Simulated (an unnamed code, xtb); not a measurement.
One start, two levels: [Zn(OH)2]+, reference geometry (rough parent molecule geometry).

```xyz
5

Zn    -0.1685     0.0441     0.0725
O     -0.2708     0.1755    -1.6267
H     -1.0707     0.4065    -2.0947
O      0.8811    -0.3353     1.3644
H      0.6289    -0.2909     2.2846
```
Charge +1, spin multiplicity 2.

With GFN2-xTB as run in xtb the first stationary point (minimum) lies 0.075 eV below the start; the intended bonds are there, in a shape that is bent, 143°; point group C2v.

What does PBE0/def2-TZVP, unrestricted as run in the unnamed code give from the same start?

The same connectivity: the first stationary point (minimum) lies 0.321 eV below the start; the intended bonds are there, in a shape that is bent, 172°; point group C2v.
Bond lengths (Å): Zn1–O2 1.776, Zn1–O4 1.776, O2–H3 0.971, O4–H5 0.971; angles (°): O2–Zn1–O4 171.8, Zn1–O2–H3 122.9, Zn1–O4–H5 122.9. The multiplicity was held at 2; other spin states were not compared, and one may lie lower.
GFN2-xTB: This xTB method has no spin polarisation; the multiplicity only sets the occupations.
PBE0: <S²> = 0.77. Bonds are judged by distance (1.2 times the sum of covalent radii, 1.32 for bridging hydrogen, 1.5 where pieces are held stiffly; atoms across a flat four-ring of two O, N, S or halogen bridges, and doubly bridged s-block atoms, are not joined).
